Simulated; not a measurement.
A made-up structure of C$_{2}$H$_{6}$BN, closed shell:

```
10
angstrom
B -0.0028 0.4354 -0.5001
C -1.0715 1.3195 -1.2008
N -0.3508 -0.3200 0.4682
C 0.6525 -1.1258 1.1011
H -0.7997 1.9555 -2.0041
H -2.0748 1.2757 -0.8615
H 1.0979 0.4458 -0.8328
H 0.3485 -2.1753 1.0393
H 0.6781 -0.8793 2.1670
H 1.6572 -1.0075 0.6715
```

It is relaxed with PBE-D4/def2-SVP and then PBE0-D4/def2-TZVP. Atoms count as bonded within 1.22 times the sum of their covalent radii (H–H: 0.88 Å). The end point is not checked to be a true minimum.

Does its bonding change? (A judgement: the text doesn't fix the answer.)

Computed: Yes. Formed: C2–N3; broken: none.

Where it ends: The first stage lowers the energy by 2.64 eV in 42 steps. It ends as C₂H₆BN ([CH3][N]1[BH][CH2]1):
```xyz
10
angstrom
B 0.4449 0.3001 -1.3823
C -0.8660 0.7550 -0.6633
N 0.2124 -0.0711 -0.1160
C 0.4377 -0.6982 1.1393
H -0.9730 1.7558 -0.2404
H -1.8206 0.2545 -0.8365
H 1.2057 0.2291 -2.2867
H -0.3598 -1.4139 1.3653
H 0.4622 0.0425 1.9456
H 1.3910 -1.2297 1.1227
```

Labels in which every atom is bracketed show which atoms are joined, not bond orders.

For scale, one of the runs: PBE0-D4/def2-TZVP relaxation, 160 basis functions, launched by `dft run in.yaml --threads 2 --pin off --events-out ev --progress --plain --max-ram 4352MiB`. Hardware: 2 CPU threads of an AMD EPYC 7B13, shared host. Wall time about 13 s.
